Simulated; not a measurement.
Values are calculated unless marked as measured or tabulated.
Problem. Species: Cm IV. Configuration: [Rn] 5f7. Level of theory: scalar-relativistic Kohn-Sham, BP86, spin-polarised, spherical densities, finite nucleus; open shells are filled with parallel spins first; Fermi nuclear charge, rms radius 5.8153 fm (a radial shooting solver on a logarithmic mesh with Libxc functionals). Some entries of the table are withheld. Estimate them.

| orbital | occ. | eigenvalue (eV) | <1/r> (bohr^-1) |
|---|---|---|---|
| 1s down | 1 | -128738.8 | 132.6 |
| 1s up | 1 | -128738.7 | 132.6 |
| 2s up | 1 | -24495.52 | 31.29 |
| 2s down | 1 | -24495.50 | 31.29 |
| 2p up | 3 | -20051.83 | 25.51 |
| 2p down | 3 | -20051.81 | 25.51 |
| 3s up | 1 | -6290.707 | 11.49 |
| 3s down | 1 | -6289.878 | 11.49 |
| 3p up | 3 | -5069.096 | 9.880 |
| 3p down | 3 | -5068.224 | 9.881 |
| 3d up | 5 | -4074.451 | 9.118 |
| 3d down | 5 | -4073.767 | 9.119 |
| 4s up | 1 | -1662.958 | 5.030 |
| 4s down | 1 | -1662.427 | 5.029 |
| 4p up | 3 | -1264.365 | 4.377 |
| 4p down | 3 | -1263.926 | 4.376 |
| 4d up | 5 | -886.1652 | 3.952 |
| 4d down | 5 | -885.6774 | 3.952 |
| 4f up | 7 | -494.3365 | 3.613 |
| 4f down | 7 | -493.5504 | 3.613 |
| 5s up | 1 | -398.2969 | 2.298 |
| 5s down | 1 | -395.6969 | 2.307 |
| 5p up | 3 | -272.7176 | 1.970 |
| 5p down | 3 | -269.3333 | 1.979 |
| 5d up | 5 | -146.5709 | 1.647 |
| 5d down | 5 | -142.5110 | 1.655 |
| 6s up | 1 | -81.4640 | (1) |
| 6s down | 1 | -77.6903 | (2) |
| 6p up | 3 | -50.8398 | 0.7880 |
| 6p down | 3 | -48.0592 | 0.7702 |
| 5f up | 7 | -32.2991 | (3) |
| 5f down | 0 | -28.2861 | (4) |

Solution. 
(1) 6s up <1/r> (bohr^-1): 0.9909
(2) 6s down <1/r> (bohr^-1): 0.9783
(3) 5f up <1/r> (bohr^-1): 1.111
(4) 5f down <1/r> (bohr^-1): 1.090

Cost: the calculation behind this took 0.67 s of wall time on one thread (processor not recorded).
